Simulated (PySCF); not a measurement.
Isomers of C4H14AlNSi2, from PBE0-D3(BJ)/def2-SVP geometry optimisation, gas phase in PySCF. One conformer each, no zero-point energy, no frequencies.

Problem. Which is lowest in electronic energy at this level?
A. `[SiH3:1][N:2]([SiH3:3])[C@@H:4]1[CH2:5][CH2:6][CH2:7][AlH:8]1` with Si1–N2–C4–C5 -90°, N2–C4–C5–C6 -154°, C4–C5–C6–C7 54°, C5–C6–C7–Al8 -42°, C6–C7–Al8–C4 18°: A = 1905, B = 801.2, C = 674.1 MHz, dipole 0.74 D
B. `[SiH3:1][N:2]([SiH3:3])[C@@H:4]1[CH2:5][CH2:6][AlH:7][CH2:8]1` with Si1–N2–C4–C5 45°, N2–C4–C5–C6 180°, C4–C5–C6–Al7 36°, C5–C6–Al7–C8 -12°, C6–Al7–C8–C4 -14°: A = 1929, B = 706.3, C = 621.0 MHz, dipole 1.28 D
C. `[SiH3:1][N:2]([SiH3:3])[Al:4]1[CH2:5][CH2:6][CH2:7][CH2:8]1` with N2–Al4–C5–C6 168°, Al4–C5–C6–C7 36°, C5–C6–C7–C8 -53°, C6–C7–C8–Al4 36°: A = 1990, B = 696.9, C = 533.2 MHz, dipole 0.52 D

Solution. C. That is `[SiH3][N]([SiH3])[Al]1[CH2]CC[CH2]1`, 37.9 kcal/mol below the next.

| SMILES | mapped SMILES | E (Eh) | relative (kcal/mol) | relative (kJ/mol) | dipole (D) |
| --- | --- | --- | --- | --- | --- |
| [SiH3][N]([SiH3])[Al]1[CH2]CC[CH2]1 | [SiH3:1][N:2]([SiH3:3])[Al:4]1[CH2:5][CH2:6][CH2:7][CH2:8]1 | -1036.07487 | 0.0 | 0.0 | 0.52 |
| [SiH3]N([SiH3])[C@@H]1C[CH2][AlH][CH2]1 | [SiH3:1][N:2]([SiH3:3])[C@@H:4]1[CH2:5][CH2:6][AlH:7][CH2:8]1 | -1036.01455 | 37.9 | 158.4 | 1.28 |
| [SiH3]N([SiH3])[C@@H]1CC[CH2][AlH]1 | [SiH3:1][N:2]([SiH3:3])[C@@H:4]1[CH2:5][CH2:6][CH2:7][AlH:8]1 | -1036.01174 | 39.6 | 165.7 | 0.74 |

Run times: 3 timed runs behind this (PBE0-D3(BJ)/def2-SVP geometry optimisation; inputs of 22 atoms) took 4 to 6.4 min of wall time each, on one thread of Arm Neoverse N1 or Arm Neoverse V1. The hosts were shared with other jobs, which can slow a run.
